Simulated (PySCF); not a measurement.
C5H5In, charge -1, doublet, at the geometry of the source list (a state made from the parent by changing its charge; the spin is typed, not shown lowest) (all electrons, no relativity) (in this run its highest filled SCF level lies above zero, so its values depend strongly on the basis, on diffuse functions most of all); B3LYP/STO-3G (PySCF).

Here is a job for PySCF.
```python
from pyscf import gto, scf, dft

mol = gto.Mole()
mol.atom = '''
    In    1.501800    0.151700   -1.546400
    C     0.369900   -1.040900    0.483500
    C    -0.638200   -0.901100   -0.483900
    C    -0.919200    0.469000   -0.623200
    C    -0.083900    1.174800    0.257200
    C     0.713800    0.241200    0.941200
    H     0.727000   -1.974500    0.893000
    H    -1.190700   -1.707400   -0.944100
    H    -1.723600    0.891100   -1.207500
    H    -0.135200    2.233100    0.466700
    H     1.378200    0.463100    1.763700
'''
mol.basis = 'sto-3g'
mol.charge = -1
mol.spin = 1
mol.verbose = 3
mol.build()

mf = dft.UKS(mol)
mf.xc = 'b3lyp'
mf.kernel()
mf.analyze()
```

Output, abridged:

```
converged SCF energy = -5875.77045074486  <S^2> = 0.75094881  2S+1 = 2.0009486
**** MO energy ****
                             alpha | beta                alpha | beta
[...]
To work with the spin densities directly, `use mulliken_meta_spin()` only printing them here.

 ** Mulliken spin pop alpha/beta on meta-lowdin orthogonal AOs **
 ** Mulliken Spin Density (per atom)  **
spin density of  0 In =      0.93309
spin density of  1 C =      0.04646
spin density of  2 C =     -0.01080
spin density of  3 C =      0.02266
spin density of  4 C =      0.02058
spin density of  5 C =     -0.00973
spin density of  6 H =     -0.00149
spin density of  7 H =      0.00031
spin density of  8 H =     -0.00071
spin density of  9 H =     -0.00065
spin density of  10 H =      0.00028
 ** Mulliken pop alpha/beta on meta-lowdin orthogonal AOs **
 ** Mulliken atomic charges   ( Nelec_alpha | Nelec_beta ) **
charge of  0In =     -0.45415  (    25.19362     24.26053 )
charge of  1C =     -0.11534  (     3.08090      3.03444 )
charge of  2C =     -0.12296  (     3.05608      3.06688 )
charge of  3C =     -0.11774  (     3.07020      3.04754 )
charge of  4C =     -0.11806  (     3.06932      3.04874 )
charge of  5C =     -0.12275  (     3.05651      3.06624 )
charge of  6H =      0.01016  (     0.49418      0.49567 )
charge of  7H =      0.01015  (     0.49508      0.49477 )
charge of  8H =      0.01026  (     0.49451      0.49522 )
charge of  9H =      0.01027  (     0.49454      0.49519 )
charge of  10H =      0.01016  (     0.49506      0.49478 )

WARN: System has nonzero charge -1; the dipole moment is origin-dependent.
Location of origin: [0. 0. 0.]

Dipole moment(X, Y, Z, Debye): -4.50275, -0.44929,  4.63215
```
